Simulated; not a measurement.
F$_{3}$Ga (SMILES [F][Ga]([F])[F]), singlet, geometry from GFN2-xTB (such geometries of metal compounds can be far from the true shape).

Input for the program:
Input:
```yaml
crystal:
  periodic: [false, false, false]
  atoms:
    - {symbol: Ga, position_ang: [0.00000000, 0.00000000, 0.00000000]}
    - {symbol: F, position_ang: [-1.46913290, -0.91659287, 0.05150673]}
    - {symbol: F, position_ang: [0.00422448, 1.59195676, -0.68322965]}
    - {symbol: F, position_ang: [1.46490843, -0.67536388, 0.63172292]}
basis:
  gaussian:
    orbitals: 6-311G__.json
hamiltonian:
  xc: r2scan
```
The basis file holds 6-311G** in the JSON format of the Basis Set Exchange.

### Question
Predict the total energy from R2SCAN/6-311G** run with an electronic-structure code.

### Answer
-2224.4146 Eh

### Question
What number of basis functions does R2SCAN/6-311G** give?

### Answer
98
